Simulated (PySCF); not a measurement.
This PySCF input asks for the NMR shieldings of SMILES [H]/N=C\C(C#N)=C/[O][GeH3], C4H6GeN2O; the geometry comes from GFN2-xTB.

```python
import basis_set_exchange as bse
import numpy as np
from pyscf import gto, dft
from pyscf.prop import nmr

atoms = """
N    -2.386048    1.890012   -1.885736
C    -1.752442    1.197792   -1.225990
C    -1.027030    0.323937   -0.388303
C    -1.780388   -0.546469    0.524497
N    -3.025707   -0.647716    0.660222
C     0.323407    0.328320   -0.450728
O     1.080261   -0.485282    0.278119
Ge    2.844282   -0.458280    0.547564
H    -1.160659   -1.173257    1.159371
H    -3.581117   -0.047623    0.049909
H     0.827668    1.008436   -1.136980
H     3.118698   -1.916002    0.670299
H     3.047229    0.312340    1.815129
H     3.471166    0.213319   -0.639538
"""
names = dict.fromkeys(["N", "C", "O", "Ge", "H"], "pcSseg-1")
basis = {el: gto.basis.parse(bse.get_basis(n, elements=[el], fmt="nwchem")) for el, n in names.items()}
mol = gto.M(atom=atoms, basis=basis, charge=0, verbose=0)
mf = dft.RKS(mol, xc="PBE0")
mf.grids.level = 2
mf.grids.alignment = dft.numint.BLKSIZE   # the property module wants whole blocks of grid points
mf.conv_tol = 1e-9
mf.kernel()

calc = nmr.RKS(mf)   # GIAO
C = mf.mo_coeff
Co = C[:, mf.mo_occ > 0]
resp = mf.gen_response(singlet=True, hermi=2)
def vind(x):   # induced exchange potential for any number of trial vectors
    d = np.einsum("pi,xij,qj->xpq", C, 2 * x.reshape(-1, C.shape[1], Co.shape[1]), Co, optimize=True)
    return np.einsum("xpq,pi,qj->xij", resp(d - d.transpose(0, 2, 1)), C, Co, optimize=True).ravel()
mo1, _ = nmr.rhf.solve_mo1(calc, with_cphf=vind)
sigma = calc.kernel(mo1)
for i, s in enumerate(sigma):   # ppm
    print("%2d %-2s %9.2f" % (i, mol.atom_pure_symbol(i), np.trace(s) / 3))
```

Task: What does it print?

Result: 
```
 0 N     -56.08
 1 C      67.23
 2 C      83.81
 3 C      27.73
 4 N     -82.99
 5 C      16.77
 6 O     203.32
 7 Ge   1378.09
 8 H      23.25
 9 H      20.58
10 H      24.51
11 H      26.50
12 H      26.48
13 H      26.50
```

These numbers come from an equivalent density-fitted implementation of the same equations, which agrees with the script to about 0.01 ppm for H and up to a few tenths of a ppm for heavy atoms, so last digits may differ.

Relativistic effects, spin–orbit coupling among them, are left out; they matter for Ge and for the light atoms bonded to it.

Size and cost of the density-fitted run: 190 basis functions, 57 s wall time on 1 thread of an Arm Neoverse N1, shared host; peak memory 0.78 GiB.
